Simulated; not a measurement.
Results of a calculation; reference values are marked as such.
Md3+, 98 electrons, occupied as [Rn] 5f11.5 7p0.5 (fractional occupations, a model configuration). Level of theory: Dirac Kohn-Sham, BLYP, spin-unpolarised, spherical densities, point nucleus; open shells are shared between the two j in proportion to 2j + 1 (a radial shooting solver on a logarithmic mesh with Libxc functionals).

Normalised radial functions P(r) = r R(r) (large component), r in bohr:

r            5f5/2
0.0009461   0.0000
0.001529    0.0000
0.002471    0.0000
0.003961    0.0000
0.006402    0.0001
0.01035     0.0004
0.01672     0.0018
0.02702     0.0087
0.04367     0.0376
0.07057     0.1343
0.1131      0.3501
0.1828      0.5730
0.2955      0.3196
0.4775     -0.5526
0.7717     -1.0834
1.247      -0.7726
2.015      -0.2915
3.231      -0.0555
5.222      -0.0032
8.438      0.0000

5f5/2: eigenvalue -40.706 eV, 1 radial node at r = 0.360 bohr, <r> = 1.01 bohr, 90 % of the charge inside 1.58 bohr.

Run time: the run behind this took 0.4 s (wall time) on one thread (processor not recorded).
